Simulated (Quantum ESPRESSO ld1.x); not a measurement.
Results of a calculation; reference values are marked as such.
Pa3+, 88 electrons, occupied as [Rn] 5f1.5 6d0.5 (fractional occupations, a model configuration).

Level of theory: Dirac Kohn-Sham, revPBE, spin-unpolarised, spherical densities, point nucleus; open shells are shared between the two j in proportion to 2j + 1 (ld1.x of Quantum ESPRESSO 7.5).

Energy parts (eV):
| part | energy |
|---|---|
| total | -742902 |
| kinetic | 906410 |
| electron-nucleus | -1912042 |
| Hartree | 275490 |
| exchange-correlation | -12761 |

Orbitals (lengths in bohr, moments of r in powers of bohr):
orbital      occ.  eigenvalue (eV)      <r^2>      <r>
1s1/2           2          -112821  0.0002695  0.01386
2s1/2           2         -21001.7   0.003980  0.05744
2p1/2           2         -20238.4   0.002751  0.04660
2p3/2           4         -16611.0   0.003918  0.05670
3s1/2           2         -5298.97    0.02575   0.1495
3p1/2           2         -4953.59    0.02317   0.1406
3p3/2           4         -4120.19    0.02932   0.1588
3d3/2           4         -3573.81    0.02203   0.1370
3d5/2           6         -3403.86    0.02367   0.1424
4s1/2           2         -1358.25     0.1198   0.3256
4p1/2           2         -1203.43     0.1198   0.3242
4p3/2           4         -987.408     0.1476   0.3605
4d3/2           4         -740.969     0.1476   0.3579
4d5/2           6         -701.146     0.1566   0.3688
4f5/2           6         -377.641     0.1518   0.3596
4f7/2           8         -367.375     0.1563   0.3651
5s1/2           2         -317.886     0.5207   0.6825
5p1/2           2         -258.481     0.5684   0.7115
5p3/2           4         -208.220     0.7010   0.7904
5d3/2           4         -121.502     0.8994   0.8899
5d5/2           6         -114.071     0.9572   0.9180
6s1/2           2         -69.0499      2.500    1.498
6p1/2           2         -51.7802      3.094    1.663
6p3/2           4         -43.1410      3.900    1.868
5f5/2    0.642857         -26.1112      2.504    1.440
5f7/2    0.857143         -25.3238      2.620    1.473
6d3/2         0.2         -22.9583      7.199    2.523
6d5/2         0.3         -22.1459      7.677    2.606

The highest occupied level is 6d5/2 at -22.146 eV. Summed over all electrons, <r^2> = 53.95 bohr^2, which gives a Langevin (diamagnetic) susceptibility term of -42.7 x 10^-6 cm^3/mol. The density falls to 0.001 e/bohr^3 at r = 3.77 bohr.

Run time: the run behind this took 1 s of wall time on one thread (processor not recorded).
